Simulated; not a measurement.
Values are calculated unless marked as measured or tabulated.
Ionisation ladder of rubidium, from Rb I to Rb XXII. Each ion is in the ground configuration listed by NIST, and IE = E(next ion) - E(this ion). Level of theory: Dirac Kohn-Sham, relativistic LDA (MacDonald-Vosko exchange, VWN5 correlation), spin-unpolarised, spherical densities, finite nucleus; open shells fill j = l - 1/2 first; Fermi nuclear charge, rms radius 4.2036 fm (a radial shooting solver on a logarithmic mesh with Libxc functionals).

| species | configuration | IE, Delta-SCF (eV) | -e(HOMO) (eV) | HOMO | <r> HOMO (bohr) | IE, NIST (eV) | kind | error (eV) |
|---|---|---|---|---|---|---|---|---|
| Rb I | [Kr] 5s1 | 4.269 | 2.359 | 5s1/2 | 5.12 | 4.177 | exp. | +0.092 |
| Rb II | [Kr] | 27.428 | 21.496 | 4p3/2 | 1.73 | 27.290 | exp. | +0.139 |
| Rb III | [Ar] 3d10 4s2 4p5 | 39.941 | 33.529 | 4p3/2 | 1.65 | 39.247 | semi-emp. | +0.694 |
| Rb IV | [Ar] 3d10 4s2 4p4 | 53.318 | 46.496 | 4p3/2 | 1.58 | 52.2 | semi-emp. | +1.118 |
| Rb V | [Ar] 3d10 4s2 4p3 | 67.447 | 60.266 | 4p3/2 | 1.52 | 68.4 | theory | -0.993 |
| Rb VI | [Ar] 3d10 4s2 4p2 | 83.640 | 76.039 | 4p1/2 | 1.45 | 83 | theory | +0.740 |
| Rb VII | [Ar] 3d10 4s2 4p1 | 99.192 | 91.334 | 4p1/2 | 1.41 | 98.67 | semi-emp. | +0.522 |
| Rb VIII | [Ar] 3d10 4s2 | 134.56 | 125.93 | 4s1/2 | 1.27 | 132.8 | semi-emp. | +1.8 |
| Rb IX | [Ar] 3d10 4s1 | 151.72 | 143.20 | 4s1/2 | 1.24 | 150.63 | exp. | +1.1 |
| Rb X | [Ar] 3d10 | 277.07 | 257.37 | 3d5/2 | 0.513 | 277.1 | exp. | -0.1 |
| Rb XI | [Ar] 3d9 | 317.69 | 297.08 | 3d5/2 | 0.499 | 313 | theory | +4.6 |
| Rb XII | [Ar] 3d8 | 360.12 | 338.61 | 3d5/2 | 0.486 | 356 | theory | +4.1 |
| Rb XIII | [Ar] 3d7 | 404.29 | 381.92 | 3d5/2 | 0.474 | 400 | theory | +4.3 |
| Rb XIV | [Ar] 3d6 | 450.17 | 426.95 | 3d5/2 | 0.462 | 443 | theory | +7.2 |
| Rb XV | [Ar] 3d5 | 497.71 | 473.66 | 3d5/2 | 0.452 | 502 | theory | -4.3 |
| Rb XVI | [Ar] 3d4 | 549.16 | 524.20 | 3d3/2 | 0.440 | 550 | theory | -0.8 |
| Rb XVII | [Ar] 3d3 | 600.14 | 574.38 | 3d3/2 | 0.430 | 601 | theory | -0.9 |
| Rb XVIII | [Ar] 3d2 | 652.69 | 626.16 | 3d3/2 | 0.422 | 654 | theory | -1.3 |
| Rb XIX | [Ar] 3d1 | 706.77 | 679.48 | 3d3/2 | 0.413 | 706 | theory | +0.8 |
| Rb XX | [Ar] | 858.06 | 832.90 | 3p3/2 | 0.450 | 857 | semi-emp. | +1.1 |
| Rb XXI | [Ne] 3s2 3p5 | 908.90 | 883.36 | 3p3/2 | 0.445 | 905 | semi-emp. | +3.6 |
| Rb XXII | [Ne] 3s2 3p4 | 960.46 | 934.56 | 3p3/2 | 0.440 | 959 | semi-emp. | +1.6 |

Reference values: NIST Atomic Spectra Database (exp. = measured, semi-emp. = semi-empirical, theory = theoretical value adopted there). Errors are taken from the NIST values before rounding. The ionisation energy per charge of the ion left behind rises most, in proportion, at Rb II ([Kr]), from 4.269 to 13.714 eV. Against the entries that are not theoretical the mean signed error is +0.9 % and the largest +2.2 %. Spin polarisation and multiplet splitting are left out, so open shells lie too high by an amount that depends on their filling.

Beside tabulated values, note that spin-unpolarised runs miss the spin-polarisation part of the exchange energy of open shells.

Time and hardware: 23 timed runs behind this needed 0.06 to 0.11 s of wall time each (median 0.08 s), on one thread (processor not recorded).
